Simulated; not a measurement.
`OB(O)CI` + `O=C/C=C\O` → `O[B-]1(O)OC=CC=[O+]1` + `CI`  (ligand exchange at a B–C bond)

Gas-phase electronic energies from the program, PBE0-D4/def2-TZVP geometries. CBS: MP2 limit from def2 TZ/QZ plus the TZ coupled-cluster correction, frozen cores. Functionals use def2-TZVPP. def2 core potentials past Kr. For I outer-core shells are correlated without core-valence functions, which leaves a few kJ/mol of doubt a bond. One conformer a species, not always the lowest.

| level | ΔE (kcal/mol) | difference from CCSD(T)/CBS |
| --- | --- | --- |
| B2PLYP | -20.6 | 0.1 |
| r2SCAN | -21.7 | -1.0 |
| PBE0 | -20.3 | 0.4 |
| HF/def2-TZVPP | -24.3 | -3.6 |
| CCSD/def2-TZVPP | -22.0 | -1.3 |
| CCSD(T)/def2-TZVPP | -21.7 | -1.0 |
| HF/def2-QZVPP | -24.1 | -3.4 |
| MP2/def2-QZVPP | -20.6 | 0.1 |
| HF/CBS(def2) | -24.1 | -3.4 |
| CCSD/CBS(def2) | -21.1 | -0.4 |
| CCSD(T)/CBS | -20.7 | 0 |

Largest T1 diagnostic among the species: 0.018.

The D4 term adds −0.9 kcal/mol with B3LYP and −0.5 kcal/mol with PBE0; it sums over pairs of atoms, weighted by their polarisabilities, and B3LYP, whose exchange is more repulsive, gets the larger term. In def2-TZVPP, CCSD(T) changes the Hartree–Fock value by +2.6 kcal/mol (the triples alone add +0.4 kcal/mol) and MP2 changes it by +3.1 kcal/mol.

B3LYP here is the variant with VWN-RPA as its local correlation; programs differ in this.

CCSD(T)/CBS has its own doubt, a few kJ/mol and more with outer-core shells, so smaller differences from it don't rank the levels.

Wall-clock times of runs on species here (5 to 13 atoms): PBE0-D4/def2-TZVPP single point (4 runs), 0.6 to 6.5 s each on 2 to 4 threads, plus one NVIDIA H100 GPU for one of the runs; PBE0-D4/def2-TZVP vibrational analysis (3 runs), 15 s to 2.5 min each on 2 to 4 threads. They ran on various AMD EPYC and Arm Neoverse processors (where recorded). Some hosts and some GPUs were shared with other jobs. The program was a development build.
